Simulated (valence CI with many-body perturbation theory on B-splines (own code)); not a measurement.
**Es L in brief**

Method: configuration interaction combined with many-body perturbation theory (CI+MBPT): four valence electrons over a frozen Dirac-Fock core [Kr] 4d10, a basis of 8 s, 8 p, 9 d, 9 f, 6 g, 3 h, 2 i functions for each j, with the one-electron correlation potential Σ1, the two-electron term Σ2, the three-electron term Σ3, Breit, model QED; selected CI, second order for the rest (own B-spline code, finite nucleus).

The last digits are not significant, and no measured levels were compared; by estimate large intervals hold to a few tenths of a per cent, small ones and those within an open d or f shell to about a per cent. Core correlation moves these levels by up to 12000 cm⁻¹, and in measured spectra 5 to 20 % of such shifts remained as error; rates that hang on mixing are uncertain with them. Only levels of the ground parity were solved; by the run's estimate the other parity begins above the list, which can be wrong where configurations are misplaced.

Levels are named by their leading jj configuration (3d3/2^4 stands for four electrons in 3d with j = 3/2), which in mixed levels can hold well under half, so a name can repeat and another be missing.

Rates and lifetimes use the calculated energies. Strong lines usually hold to 10 to 20 %, long lifetimes can be off by a factor of two.

(1) What is the ground level?

(2) Name the longest-lived excited levels whose lifetime is computed, and their main decay.

(3) What is the ionisation energy?

(4) How well does LS coupling describe the low levels?

Results:

(1) (4f5/2^4) J=4, composition 40 % 4f⁴ ⁵I + 39 % 4f⁴ ³H + 9 % 4f⁴ ¹G, g = 0.768.

(2) (4f5/2^4) J=2 at 6.173 eV lives 27.4 s, mostly by E2 to (4f5/2^4) J=4; (4f5/2^3 4f7/2) J=8 at 25.073 eV lives 630 ms, mostly by M1 to (4f5/2^3 4f7/2) J=7; (4f5/2^4) J=0 at 19.214 eV lives 143 ms, mostly by E2 to (4f5/2^4) J=2.

(3) 2630.7 eV; NIST lists 2580 ± 120 eV (theoretical).

(4) Among the lowest 20 levels the leading LS term, summed over configurations, holds 39 % on average. For single configurations the figures are 39 % in LS and 91 % in jj coupling. Terms mix most in the J = 4 level at 38.119 eV, where the leading one holds 24 %.

The run behind this needed 8.4 min (wall time) on one thread of Arm Neoverse N1. The host was shared with other jobs, which can slow a run.
